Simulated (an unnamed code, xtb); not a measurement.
**Isomers of C4H10Si2 in order of energy**

10 gas-phase structures of C4H10Si2, from a drawn sample of its isomers (lower ones may exist). Each was relaxed with GFN2-xTB; where two conformers were screened, the lower at r2SCAN-D4/def2-SVP is listed:

A. `CCC1=C[SiH2][SiH2]1`, a singlet
B. `CC#CC([SiH3])[SiH3]`, a singlet
C. `CC#CC[SiH2][SiH3]`, a singlet
D. `C=C1[SiH2]CC[SiH2]1`, a singlet
E. `CC[SiH2]C#C[SiH3]`, a singlet
F. `C[SiH2]CC#C[SiH3]`, a singlet
G. `C1CC12C[SiH2][SiH2]2`, a singlet
H. `C=CC1[SiH2]C[SiH2]1`, a singlet
I. `C=C1C[SiH2]C[SiH2]1`, a singlet
J. `C=C[SiH]1C[SiH2]C1`, a singlet

Question: Estimate their order in r2SCAN-D4/def2-SVP energy at these geometries, lowest first.

Answer: Calculated order at r2SCAN-D4/def2-SVP: I (0.0), D (24.0), J (30.7), H (59.3), A (78.0), F (111.2), E (115.3), G (119.3), B (163.7), C (164.1) kJ/mol. Less than 1 kcal/mol parts F and E; E and G; B and C, so the order within those pairs means little.

Energies above the lowest of each column, in kJ/mol; the last columns are at B3LYP-D3(BJ)/def2-SVP geometries and were run for some of them only (a dash: not run or not comparable):

```csv
structure,GFN2-xTB,HF/STO-3G,r2SCAN-D4/def2-SVP,B3LYP-D3(BJ)/def2-SVP,CCSD(T)/def2-SVP + ΔMP2/def2-TZVPP
I,0.0,0.0,0.0,0.0,0.0
D,18.8,12.7,24.0,21.3,23.4
J,100.9,64.2,30.7,27.1,14.8
H,58.8,99.1,59.3,50.9,–
A,60.1,135.3,78.0,80.1,–
F,54.3,125.7,111.2,–,–
E,63.1,113.7,115.3,–,–
G,38.1,119.5,119.3,–,–
B,44.1,196.0,163.7,–,–
C,72.2,179.8,164.1,–,–
```

Every level run on I puts it lowest or level with the lowest. CCSD(T)/def2-SVP + ΔMP2/def2-TZVPP orders those it was run on as I (0.0), J (14.8), D (23.4) kJ/mol. Some further structures that were screened fall inside this span and aren't listed. Flexible structures stand in one conformer each, not always the lowest. Frequencies (GFN2-xTB) were run for D, I, J alone. The ΔMP2 step shifts differences by up to 17.9 kJ/mol, which makes them less sure. ΔMP2 is the change of the MP2 energy from the smaller to the larger basis.

Over these structures GFN2-xTB departs from r2SCAN-D4/def2-SVP by 44.8 kJ/mol on average once a common shift is removed. The r2SCAN-D4/def2-SVP energy: about 1.9 s on a shared host (unnamed code).

Hardware used for the timed runs behind this: 4 threads of Arm Neoverse V1. The machines were shared with other jobs. The unnamed code was a development build.
